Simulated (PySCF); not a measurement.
Precursor series Ti NH2-CH3. Isolated molecules, 0 K electronic values unless said otherwise. One relaxed conformer stands for each flexible species; it need not be the lowest.

The numbers are results of PySCF with B3LYP-D3(BJ)/def2-TZVP // TPSS-D3(BJ)/def2-SVP, not measurements. All candidates: neutral, multiplicity 1. B3LYP has the VWN-RPA correlation part, as in Gaussian. 

| Quantity | Result |
|---|---|
| HOMO | -7.28 eV |
| HOMO–LUMO gap | 5.59 eV |
| LUMO | -1.69 eV |

Task: Identify which member has these values.
A. [Ti(NH2)(CH3)3]
B. [Ti(NH2)3(CH3)]
C. [Ti(NH2)4]
D. [Ti(CH3)4]

Result: D, [Ti(CH3)4]. The others give [Ti(NH2)(CH3)3]: -7.05 eV, 5.38 eV, -1.67 eV; [Ti(NH2)3(CH3)]: -6.70 eV, 5.61 eV, -1.09 eV; [Ti(NH2)4]: -6.55 eV, 5.56 eV, -0.99 eV
